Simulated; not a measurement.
Consider the hydrogenolysis of a B–N bond: `NB1N=C1O` + H₂ → `OC1=NB1` + NH₃.

Calculated with an electronic-structure code (gas phase, PBE0-D4/def2-TZVP geometries, no zero-point term in ΔE). CCSD(T)/CBS adds triple-zeta CCSD(T) − MP2 to the extrapolated MP2 energy (def2 sets, frozen cores). This one scheme is used for every species. DFT in def2-TZVPP. HSE06 is defined as in plane-wave codes. Each species was taken in one conformer, which may not be the lowest.

`NB1N=C1O`:

```xyz
8

N     0.269    1.439   -0.998
B    -0.075    0.350   -0.218
N    -1.156   -0.352    0.436
C     0.021   -0.868    0.570
O     0.453   -1.937    1.201
H    -0.410    2.106   -1.320
H     1.211    1.628   -1.288
H    -0.313   -2.365    1.618
```

H₂:

```xyz
2

H    -0.044    0.028    0.369
H     0.044   -0.028   -0.369
```

`OC1=NB1`:

```xyz
6

O    -0.225    1.441   -0.654
C    -0.019    0.241   -0.178
N    -0.200   -0.281    1.000
B     0.326   -1.150   -0.001
H    -0.581    1.996    0.059
H     0.699   -2.247   -0.227
```

NH₃:

```xyz
4

N    -0.099   -0.165    0.206
H     0.692   -0.586   -0.267
H    -0.802    0.020   -0.499
H     0.209    0.732    0.560
```

```tsv
species	HSE06-D4 energy (Eh)
`NB1N=C1O`	-249.31632
H₂	-1.16802
`OC1=NB1`	-193.94317
NH₃	-56.51284
```

(1) Work out ΔE.

Largest T1 diagnostic among the species: 0.014.

Answers

(1) ΔE = (-193.94317) + (-56.51284) − (-249.31632) − (-1.16802) = 0.02833 Eh = +74.4 kJ/mol. CCSD(T)/CBS gives +68.7 kJ/mol.

In def2-TZVPP, CCSD(T) changes the Hartree–Fock value by +14.7 kJ/mol (the triples alone add +3.2 kJ/mol) and MP2 changes it by +20.0 kJ/mol. From PBE to PBE0 (25 % exact exchange), in def2-TZVPP and without D4, ΔE moves by −3.8 kJ/mol.

Wall-clock times of runs on species here (2 to 8 atoms): PBE0-D4/def2-TZVPP single point (4 runs), 0.05 to 2.7 s each; PBE0-D4/def2-TZVP relaxation (4 runs), 0.15 to 24 s each; CCSD(T)/def2-TZVPP single point (4 runs), 0.1 to 87 s each; PBE0-D4/def2-TZVP vibrational analysis (4 runs), 0.15 s to 1.9 min each. They ran on 2 threads of various AMD EPYC and Arm Neoverse processors (where recorded). Some hosts were shared, so the times are rough. The program was a development build.
